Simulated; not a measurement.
Molecule: C$_{3}$H$_{5}$FO$_{2}$, charge 0, multiplicity 1. SMILES: C[C@H](F)C(=O)O
Coordinates optimised at B3LYP-D3(BJ)/def2-TZVP:
```xyz
11

C     -1.3902    -0.6484     1.0057
C     -0.6170     0.4273     0.2648
F     -1.2563     0.7190    -0.9326
C      0.8218    -0.0055     0.0310
O      1.6172    -0.0944     0.9295
O      1.0969    -0.3001    -1.2475
H     -1.4427    -1.5569     0.4048
H     -0.8979    -0.8733     1.9511
H     -2.4021    -0.2972     1.2039
H     -0.5772     1.3496     0.8488
H      2.0267    -0.5779    -1.2792
```
Charge 0, spin multiplicity 1.

Parts of the frozen-core correlation energy in 6-31G* (hartree). Frozen orbitals: 6; correlated occupied orbitals by spin: 18 and 18; virtual: 76 and 76. No spin-orbit coupling. No relativistic terms.

```tsv
term	value
reference (HF)	-365.68921
MP2 opposite-spin	___
MP2 same-spin	___
CCSD correlation	___
(T)	-0.02687
T1 diagnostic	0.014
largest doubles amplitude	0.060
```

Question: Complete the blanks.

Answer: 
- MP2 opposite-spin, value: -0.66496
- MP2 same-spin, value: -0.24229
- CCSD correlation, value: -0.93840
